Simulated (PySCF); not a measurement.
**Telling isomers of C$_{8}$H$_{14}$Si apart by NMR**

In vacuum, relativity neglected, a single conformation, averaged over atoms made equivalent by symmetry, fast rotation or ring inversion. Coordinates at the GFN2-xTB level; PBE0/pcSseg-1 with gauge-including orbitals; PySCF.

Scale: TMS for 1H, 13C (reference shieldings calculated alike). Where no couplings were computed, multiplicities follow the n + 1 count of equivalent neighbours, and m marks all less simple cases (inequivalent or close neighbours, rings, F or P nearby). Shifts are as computed. Against solution values, carbons near 30 ppm lie about +3 ppm off and those near 130 ppm about +5 ppm. Of 1211 compounds with measured shifts, 218 miss one by over three times the rms of a fit or turn the order of signals round; such compounds aren't used in these exercises.

(1) Tabulate the signals of `C#CC/C([SiH3])=C\CCC`, `C=C/C=C(/C)C[SiH2]C=C` and their relative energies.

(2) What is the quickest way to tell C#CC/C([SiH3])=C\CCC from C=C/C=C(/C)C[SiH2]C=C?

Results:

(1) 
```tsv
SMILES	carbon types	δC	δH	E rel. (kcal/mol)
C#CC/C([SiH3])=C\CCC	2×C 2×CH 3×CH2 1×CH3	158.4, 136.6, 87.5, 75.2, 36.3, 25.3, 22.2, 14.6	6.32 (t, 1H), 4.22 (s, 3H), 3.04 (d, 2H), 2.48 (m, 2H), 1.48 (m, 2H), 1.45 (t, 1H), 0.91 (t, 3H)	27.1
C=C/C=C(/C)C[SiH2]C=C	1×C 3×CH 3×CH2 1×CH3	145.1, 142.7, 142.2, 141.5, 132.4, 120.6, 28.8, 21.5	6.78 (m, 1H), 6.51 (m, 1H), 6.37 (m, 1H), 6.26 (m, 1H), 6.18 (d, 1H), 5.35 (m, 1H), 5.25 (m, 1H), 4.44 (m, 2H), 1.99 (s, 3H), 1.97 (t, 2H)	0.0
```

Energies are electronic energies at PBE0/pcSseg-1 on these geometries, without zero-point or thermal terms, each for the one conformer computed, which needn't be the lowest.

(2) Both give the same number of carbon signals, but DEPT or the intensities differ. The first has an alkyne carbon (C) at 87.5 ppm, the second a terminal =CH2 carbon at 142.7 ppm. Their most deshielded carbons lie at 158.4 and 145.1 ppm. In the proton spectra the most deshielded non-exchanging signals are 6.32 (t, 1H) and 6.78 (m, 1H).

Cost: of two timed runs behind this (PBE0/pcSseg-1 NMR shielding; inputs of 23 atoms), the shorter took 45 s of wall time and the longer 48 s, on one thread of Intel Xeon 6975P-C. The hosts were shared with other jobs, which can slow a run.
